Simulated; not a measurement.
C4H14MoO6, SMILES `C[O][Mo]([OH])([OH])([O]C)([O]C)[O]C` from Hartree–Fock to CCSD(T)

Cartesian coordinates in Å:
```
C -1.671 -1.955 1.390
O -1.456 -1.222 0.232
Mo -0.149 0.040 -0.236
O -0.097 0.519 1.655
O 1.098 -1.374 0.251
O 1.393 1.109 -0.482
C 2.492 1.383 0.311
O -0.275 -0.611 -1.971
C -0.371 -1.894 -2.496
O -1.179 1.563 -0.428
C -1.060 2.872 0.027
H -0.816 -2.618 1.573
H -2.574 -2.561 1.273
H -1.797 -1.283 2.248
H 0.302 -0.138 2.229
H 2.032 -1.155 0.283
H 2.177 1.528 1.353
H 2.987 2.292 -0.045
H 3.232 0.570 0.273
H -1.274 -2.381 -2.109
H 0.501 -2.483 -2.187
H -0.418 -1.843 -3.586
H -1.077 2.879 1.122
H -0.109 3.295 -0.317
H -1.889 3.469 -0.361
```

Charge 0, multiplicity 1. Correlated methods include outer-core shells of Mo, which these sets cover unevenly. Mo: def2 effective core potential. The geometry is a stationary point of PBE0-D4/def2-TZVP. It is one conformer, not always the lowest. Frozen core, restricted reference, the Gaussian-basis code of the program.

```tsv
basis	HF (Eh)	MP2 corr.	CCSD corr.	(T)	CCSD(T) total
def2-SVP	-675.82691	-2.18738	-2.19477	-0.09322	-678.11490
def2-TZVPP	-676.59746	-2.79604	-2.77056	-0.14295	-679.51097
def2-QZVPP	-676.63187	-3.00199	–	–	–
```

Wall-clock times of runs on this molecule (25 atoms): PBE0-D4/def2-TZVPP single point, 2.6 s; PBE0-D4/def2-QZVPP single point, 5.5 s; MP2/def2-QZVPP single point, 7 s; CCSD(T)/def2-TZVPP single point, 90 s. They ran on one NVIDIA H100 GPU, with 11 threads of AMD EPYC 7R13. The hosts were shared, and the program was a development build.
